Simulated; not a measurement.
Reactions of CH6AlB, SMILES `[BH2][AlH][CH3]`.

Program: an electronic-structure code. Geometries: PBE0-D4/def2-TZVP. ΔE: electronic, gas phase. CBS: MP2 limit from def2 TZ/QZ plus the TZ coupled-cluster correction, frozen cores. This one scheme is used for every species. Functionals use def2-TZVPP. def2 core potentials past Kr. For Ga, Te outer-core shells are correlated without core-valence functions, which leaves a few kJ/mol of doubt a bond. Scalar relativity is left out up to krypton. Each species was taken in one conformer, which may not be the lowest. Close contacts that the SMILES don't draw, and that count in the energies: Te···Al 2.86 Å in `[CH3][AlH][CH2][TeH]`.

| reaction | CCSD(T)/CBS(def2) (kJ/mol) |
| --- | --- |
| `[BH2][AlH][CH3]` + `O[SiH]([SiH3])[O][AlH2]` → `[BH2][Al]([CH3])[O][AlH2]` + `O[SiH2][SiH3]` | -34 |
| `[BH2][AlH][CH3]` + `BO` → `[BH2][AlH][BH]O` + CH₄ | 30 |
| `[BH2][AlH][CH3]` + `C=C(F)BO` → `[BH2][AlH][BH]O` + `C=C(C)F` | ? |
| `[BH2][AlH][CH3]` + `NC[SiH3]` → `[CH3][AlH][NH]C[SiH3]` + BH₃ | ? |
| `[BH2][AlH][CH3]` + `c1cc[nH]c1` → `[BH2][AlH2]` + `Cc1ccc[nH]1` | 30 |
| `[BH2][AlH][CH3]` + `[SiH3][GaH][SH]` → `B[S][GaH][SiH3]` + `[CH3][AlH2]` | -114 |
| `[BH2][AlH][CH3]` + `OBCCCl` → `[CH3][AlH][CH2]CCl` + `BBO` | ? |
| `[BH2][AlH][CH3]` + `C=CN(C)[SiH3]` → `[BH2][AlH][N](C)[SiH3]` + `C=CC` | -94 |
| `[BH2][AlH][CH3]` + `F[SiH2]OC[SiH3]` → `[BH2][AlH][CH2][SiH3]` + `CO[SiH2]F` | -31 |
| `[BH2][AlH][CH3]` + `ClC[TeH]` → `[CH3][AlH][CH2][TeH]` + `BCl` | -239 |

Task: Fill in the missing values. (Estimate.)

Result: The calculation gave: `[BH2][AlH][CH3]` + `C=C(F)BO` → `[BH2][AlH][BH]O` + `C=C(C)F`: +85.1 kJ/mol; `[BH2][AlH][CH3]` + `NC[SiH3]` → `[CH3][AlH][NH]C[SiH3]` + BH₃: -128.2 kJ/mol; `[BH2][AlH][CH3]` + `OBCCCl` → `[CH3][AlH][CH2]CCl` + `BBO`: +4.5 kJ/mol.

Largest T1 diagnostic: 0.014, for `[BH2][AlH][BH]O`.

Wall-clock times of runs on species here (4 to 15 atoms): PBE0-D4/def2-TZVPP single point (30 runs), 0.25 to 6 s each on 2 to 4 threads; PBE0-D4/def2-TZVP vibrational analysis (25 runs), 1.7 s to 3.8 min each on 2 to 4 threads, plus one NVIDIA H100 GPU for one of the runs. They ran on various AMD EPYC, Arm Neoverse and Intel Xeon processors (where recorded). Some hosts and some GPUs were shared, and the program was a development build.
